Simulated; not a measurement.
The francium ion Fr12+, configuration [Kr] 4d10 4f14 5s2 5p(1/2: 1, 3/2: 4) 5d(3/2: 4, 5/2: 4) (not the ground configuration).

All-electron calculation, Dirac Kohn-Sham, relativistic LDA (MacDonald-Vosko exchange, VWN5 correlation), spin-unpolarised, spherical densities, finite nucleus; Fermi nuclear charge, rms radius 5.6951 fm. Program: a radial shooting solver on a logarithmic mesh with Libxc functionals.

Energy parts (Ry):
| part | energy |
|---|---|
| total | -48409.5472 |
| kinetic | 57376.3879 |
| electron-nucleus | -122322.8834 |
| Hartree | 17251.3037 |
| exchange-correlation | -714.3554 |

Orbitals (lengths in bohr, moments of r in powers of bohr; r(max) is where P^2 peaks; r(90%) holds 90 % of the orbital's charge):
| orbital | occ. | eigenvalue (Ry) | r(max) | <r^4> | r(90%) | <r> | small-component weight |
|---|---|---|---|---|---|---|---|
| 1s1/2 | 2 | -7389.837 | 0.009006 | 2.676e-07 | 0.0274 | 0.01488 | 1.11e-01 |
| 2s1/2 | 2 | -1364.386 | 0.05303 | 0.00003725 | 0.0973 | 0.06176 | 2.59e-02 |
| 2p1/2 | 2 | -1315.409 | 0.03834 | 0.00002160 | 0.0846 | 0.05033 | 2.60e-02 |
| 2p3/2 | 4 | -1104.758 | 0.04660 | 0.00003733 | 0.0972 | 0.05983 | 2.25e-02 |
| 3s1/2 | 2 | -347.8989 | 0.1492 | 0.001329 | 0.237 | 0.1605 | 8.82e-03 |
| 3p1/2 | 2 | -325.3637 | 0.1385 | 0.001136 | 0.228 | 0.1511 | 8.78e-03 |
| 3p3/2 | 4 | -277.4930 | 0.1550 | 0.001695 | 0.252 | 0.1683 | 7.74e-03 |
| 3d3/2 | 4 | -240.6132 | 0.1196 | 0.001087 | 0.226 | 0.1455 | 7.65e-03 |
| 3d5/2 | 6 | -230.5689 | 0.1241 | 0.001223 | 0.233 | 0.1507 | 7.38e-03 |
| 4s1/2 | 2 | -95.20624 | 0.3331 | 0.02784 | 0.503 | 0.3510 | 3.13e-03 |
| 4p1/2 | 2 | -85.17050 | 0.3294 | 0.02871 | 0.508 | 0.3502 | 3.04e-03 |
| 4p3/2 | 4 | -73.00412 | 0.3623 | 0.04166 | 0.557 | 0.3854 | 2.63e-03 |
| 4d3/2 | 4 | -56.65883 | 0.3510 | 0.04523 | 0.571 | 0.3846 | 2.44e-03 |
| 4d5/2 | 6 | -54.37604 | 0.3607 | 0.05029 | 0.586 | 0.3955 | 2.34e-03 |
| 4f5/2 | 6 | -32.89477 | 0.3110 | 0.05977 | 0.612 | 0.3918 | 2.00e-03 |
| 4f7/2 | 8 | -32.32880 | 0.3154 | 0.06298 | 0.620 | 0.3973 | 1.96e-03 |
| 5s1/2 | 2 | -30.21624 | 0.7006 | 0.5171 | 1.04 | 0.7383 | 9.78e-04 |
| 5p1/2 | 1 | -26.41869 | 0.7238 | 0.6252 | 1.09 | 0.7700 | 8.97e-04 |
| 5p3/2 | 4 | -23.59616 | 0.7924 | 0.8844 | 1.19 | 0.8415 | 7.77e-04 |
| 5d3/2 | 4 | -17.87757 | 0.8623 | 1.409 | 1.35 | 0.9353 | 6.26e-04 |
| 5d5/2 | 4 | -17.43065 | 0.8842 | 1.544 | 1.38 | 0.9577 | 6.02e-04 |

The highest occupied level is 5d5/2 at -237.16 eV. Summed over all electrons, <r^2> = 19.23 bohr^2, which gives a Langevin (diamagnetic) susceptibility term of -15.2 x 10^-6 cm^3/mol. The electron density at the nucleus is 4.017e+06 e/bohr^3. The density falls to 0.001 e/bohr^3 at r = 2.19 bohr.

The run behind this took 0.21 s of wall time on one thread (processor not recorded).
